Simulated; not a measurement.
Results of a calculation; reference values are marked as such.
Task: Neutral moscovium, [Rn] 5f14 6d10 7s2 7p3. Code: a radial shooting solver on a logarithmic mesh with Libxc functionals. Model: non-relativistic Kohn-Sham, LDA (Slater exchange, Perdew-Wang correlation), spin-polarised, spherical densities, point nucleus. Every spin shell is full or empty, so the densities are truly spherical. Functionals are evaluated on that one density, not self-consistently. Rank these exchange functionals by their error against the exact value of the orbitals, and give that value: LDA, B88, PBEsol, revPBE, PW91, PW86, AM05, SOGGA, EV93, APBE, TPSS, TASK, MVS.

Result: Exact: -620.346 hartree. From best to worst, with 100 (|E| - |E exact|)/|E exact| (equal figures are ties): PW91 0.00, MVS -0.01, B88 +0.01, APBE +0.14, revPBE -0.30, TPSS -0.53, PW86 -0.53, EV93 -0.63, PBEsol -1.58, SOGGA -1.59, TASK -1.61, AM05 -3.11, LDA -3.25.

The calculation behind this took 0.53 s (wall time) on one thread (processor not recorded).
